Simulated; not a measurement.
Trial structure: C2H8Cl2Si2 (intended: SMILES C[SiH2][Si@H](Cl)CCl), bond C1-H8 stretched by 0.5 A.

```xyz
14

C     -2.4467     0.3483    -0.0558
Si    -0.8982    -0.6297     0.3014
Si     0.8888     0.6037    -0.2210
Cl     0.8019     1.1109    -2.2499
C      2.4491    -0.3685     0.1079
Cl     2.5946    -0.6993     1.8493
H     -2.4443     1.2776     0.5500
H     -2.4922     0.7268    -1.6194
H     -3.3364    -0.2611     0.2038
H     -0.8526    -0.9762     1.7294
H     -0.8950    -1.8581    -0.5061
H      0.8921     1.8309     0.5888
H      3.3266     0.2211    -0.2280
H      2.4124    -1.3264    -0.4503
```
Charge 0, spin multiplicity 1.

The numbers are results of PBE0/def2-TZVP, restricted, not measurements.

After 16 energy evaluations the energy has fallen by 49.0 kcal/mol and the intended bonds are there. Against the start: Newly counted as bonds: C1–H8 (1.61 → 1.09 Å). The end point (C1): minimum.

Final geometry:
```xyz
14

C     -2.5202     0.3199    -0.2151
Si    -0.9893    -0.5763     0.3904
Si     0.9419     0.6452    -0.1428
Cl     0.7984     1.2618    -2.1218
C      2.5185    -0.3748    -0.0015
Cl     2.6469    -0.8924     1.7051
H     -2.6325     1.2831     0.2871
H     -2.4616     0.5008    -1.2902
H     -3.4139    -0.2749    -0.0138
H     -1.0455    -0.7893     1.8621
H     -0.8611    -1.9071    -0.2686
H      1.1140     1.8716     0.6774
H      3.4102     0.2023    -0.2460
H      2.4941    -1.2699    -0.6224
```

Bonds are judged by distance (1.2 times the sum of covalent radii, 1.32 for bridging hydrogen, 1.5 where pieces are held stiffly; atoms across a flat four-ring of two O, N, S or halogen bridges, and doubly bridged s-block atoms, are not joined).
